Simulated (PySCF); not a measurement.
## Fm+ (fermium, charge +1) across methods

[Rn] 5f11 7s2, one real determinant (an excited configuration). Calculation: PySCF 2.14, in cc-pVDZ-X2C (9s8p6d4f1g, 100 functions); scalar relativity by spin-free X2C-1e.

| method | E (hartree) | mean ε 5f β (eV) | mean ε 7s α (eV) | mean ε 7s β (eV) | Σ⟨r²⟩ (bohr²) | ⟨S²⟩ |
| --- | --- | --- | --- | --- | --- | --- |
| r2SCAN | -34727.67 | -17.741 | -11.222 | -11.046 | 75.12 | 3.753 |
| LDA | -34709.07 | -17.403 | -11.471 | -11.317 | 74.66 | 3.751 |
| PBE0 | -34727.96 | -19.611 | -11.775 | -11.624 | 74.97 | 3.752 |
| UHF | -34717.92703 | -25.385 | -12.763 | -12.632 | 76.11 | 3.754 |

Problem. Estimate the same row for PBE.

Solution. E (hartree) = -34729.20; mean ε 5f β (eV) = -17.313; mean ε 7s α (eV) = -11.185; mean ε 7s β (eV) = -11.023; Σ⟨r²⟩ (bohr²) = 74.89; ⟨S²⟩ = 3.751.

⟨L²⟩ = 34.01 against 42 for a pure I term, so this real determinant mixes terms. Spin-orbit coupling, absent here, splits the open shell strongly.
